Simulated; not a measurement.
Results of a calculation; reference values are marked as such.
Q: The radium ion Ra2+, [Rn]. Code: a radial shooting solver on a logarithmic mesh with Libxc functionals. Model: non-relativistic Kohn-Sham, PBE, spin-polarised, spherical densities, point nucleus. Every spin shell is full or empty, so the densities are truly spherical. Functionals are evaluated on that one density, not self-consistently. Rank these exchange functionals by their error against the exact value of the orbitals, and give that value: LDA, PBE, RPBE, PW91, PW86, OPTX, WC, AM05, SOGGA, G96, APBE, revTPSS, Tao-Mo, TASK, MVS.

A: Exact: -401.108 hartree. From best to worst, with 100 (|E| - |E exact|)/|E exact| (equal figures are ties): PW91 0.00, MVS +0.03, APBE +0.18, RPBE -0.28, PBE -0.38, G96 +0.43, PW86 -0.47, WC -0.64, Tao-Mo -0.87, revTPSS -0.94, TASK -1.78, SOGGA -1.78, OPTX +1.95, AM05 -3.51, LDA -3.69.

Time and hardware: the run behind this took 0.29 s on one thread (processor not recorded).
